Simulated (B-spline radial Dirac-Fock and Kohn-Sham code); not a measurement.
Bh⁶⁺: scattering cross sections and density moments

System: the Bh⁶⁺ ion, [Rn] 5f14 6d1 (predicted ground configuration).

These are calculated numbers from a radial finite-basis atomic code; the model is configuration-average Dirac-Fock orbitals.

* Sum of ⟨r⟩: 45.07 bohr
* Sum of ⟨r²⟩: 38.18 bohr²
* Sum of ⟨1/r⟩: 1054.6 per bohr
* Langevin diamagnetic susceptibility: -30.2 × 10⁻⁶ cm³/mol
* Lamb shielding (α²/3)Σ⟨1/r⟩: 18720 ppm

Coherent scattering is the Thomson cross section weighted by f₀², without anomalous dispersion; incoherent scattering is Klein-Nishina weighted by S. The Lamb formula is the non-relativistic shielding expression. Electron correlation is left out.

| hν (keV) | coherent (b) | incoherent (b) | incoherent per electron (b) |
| --- | --- | --- | --- |
| 1 | 6666 | 0.5832 | 0.00577 |
| 5 | 4860 | 7.499 | 0.0742 |
| 17.4793 | 1772 | 23.15 | 0.229 |
| 20 | 1527 | 25.23 | 0.250 |
| 30 | 919.3 | 31.03 | 0.307 |
| 100 | 150.3 | 39.80 | 0.394 |
| 200 | 46.33 | 36.89 | 0.365 |
| 1000 | 2.403 | 20.99 | 0.208 |

Incoherent scattering overtakes coherent scattering between 200 and 1000 keV.
